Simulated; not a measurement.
The numbers below are computed, except where a source is named.
Lv I, configuration [Rn] 5f14 6d10 7s2 7p4 (a chosen configuration; the ground configuration is not known).

Level of theory: scalar-relativistic Kohn-Sham, Wu-Cohen GGA, spin-unpolarised, spherical densities, finite nucleus; Fermi nuclear charge, rms radius 6.12 fm (estimated from 0.836 A^(1/3) + 0.57 fm) (a radial shooting solver on a logarithmic mesh with Libxc functionals).

Energy parts (eV):
| part | energy |
|---|---|
| total | -1405249.93 |
| kinetic | 1923917.24 |
| electron-nucleus | -3802099.74 |
| Hartree | 492735.04 |
| exchange-correlation | -19802.47 |

Orbitals (lengths in bohr, moments of r in powers of bohr; <r^-3> diverges for s and p1/2):
| orbital | occ. | eigenvalue (eV) | <r^2> | <1/r> | <r^-3> |
|---|---|---|---|---|---|
| 1s | 2 | -211979.5 | 0.0001234 | 206.3 | - |
| 2s | 2 | -43958.78 | 0.001784 | 48.66 | - |
| 2p | 6 | -32116.87 | 0.001944 | 32.97 | 138300 |
| 3s | 2 | -11893.50 | 0.01172 | 17.13 | - |
| 3p | 6 | -8751.105 | 0.01456 | 12.93 | 36990 |
| 3d | 10 | -6985.852 | 0.01255 | 11.54 | 3062 |
| 4s | 2 | -3467.272 | 0.05226 | 7.454 | - |
| 4p | 6 | -2452.375 | 0.06800 | 5.903 | 10910 |
| 4d | 10 | -1782.108 | 0.07353 | 5.255 | 856.0 |
| 4f | 14 | -1178.970 | 0.06583 | 4.881 | 200.9 |
| 5s | 2 | -938.7961 | 0.1988 | 3.546 | - |
| 5p | 6 | -597.6224 | 0.2723 | 2.844 | 3208 |
| 5d | 10 | -349.8970 | 0.3458 | 2.436 | 225.3 |
| 6s | 2 | -191.0279 | 0.7869 | 1.650 | - |
| 5f | 14 | -125.8079 | 0.4730 | 2.020 | 40.61 |
| 6p | 6 | -94.3886 | 1.230 | 1.264 | 709.3 |
| 6d | 10 | -26.3733 | 2.250 | 0.9222 | 33.46 |
| 7s | 2 | -21.5014 | 4.296 | 0.6596 | - |
| 7p | 4 | -5.2386 | 10.51 | 0.4154 | 65.39 |

The highest occupied level is 7p at -5.239 eV. The density falls to 0.001 e/bohr^3 at r = 4.89 bohr. The electron density at the nucleus is 5.911e+07 e/bohr^3 (large components only).

The run behind this took 0.21 s of wall time on one thread (processor not recorded).
